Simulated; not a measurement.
`O[CH2][GaH][OH]`, 9 atoms. Charge 0, multiplicity 1. Correlated methods include outer-core shells of Ga, which these sets cover unevenly. Scalar relativity is left out up to krypton. All runs use 4 threads of an Arm Neoverse V2 on a shared host. Correlated methods freeze the cores.

Q: How many basis functions does each run have, and how long does it take? RHF-MP2/def2-QZVPP energy; RKS ωB97X-V/def2-TZVPP energy; RKS PBE0-D4/def2-QZVPP energy; direct RPA on PBE orbitals/def2-TZVPP energy; RHF-CCSD(T)/def2-TZVPP energy; RKS ωB97M-V/def2-QZVPP energy; RHF-CCSD(T)/def2-SVP energy; RKS BLYP-D4/def2-TZVPP energy; RKS PBE0-D4/def2-TZVP relaxation (13 steps); RKS ωB97M-V/def2-SVP energy; RKS PBE0-D4/def2-TZVP frequencies; RKS LC-ωPBE/def2-TZVPP energy. (An estimate is asked.)

A: the program gave: Other jobs shared the machine, so times are rough.

| level | job | functions | wall time | peak host memory (GiB) |
| --- | --- | --- | --- | --- |
| RKS BLYP-D4/def2-TZVPP | energy | 211 | 1.5 s | 0.25 |
| RKS LC-ωPBE/def2-TZVPP | energy | 211 | 1.8 s | 0.34 |
| RHF-CCSD(T)/def2-SVP | energy | 99 | 4.1 s | 0.43 |
| RKS ωB97M-V/def2-SVP | energy | 99 | 4.7 s | 0.3 |
| RKS ωB97X-V/def2-TZVPP | energy | 211 | 5.5 s | 0.59 |
| direct RPA on PBE orbitals/def2-TZVPP | energy | 211 | 6 s | 0.48 |
| RKS PBE0-D4/def2-QZVPP | energy | 410 | 7 s | 1.3 |
| RKS ωB97M-V/def2-QZVPP | energy | 410 | 15 s | 1.6 |
| RHF-MP2/def2-QZVPP | energy | 410 | 15 s | 2.1 |
| RKS PBE0-D4/def2-TZVP | relaxation (13 steps) | 171 | 30 s | 0.41 |
| RHF-CCSD(T)/def2-TZVPP | energy | 211 | 85 s | 3.1 |
| RKS PBE0-D4/def2-TZVP | frequencies | 171 | 100 s | 0.4 |

LC-ωPBE has ω = 0.4 bohr⁻¹.
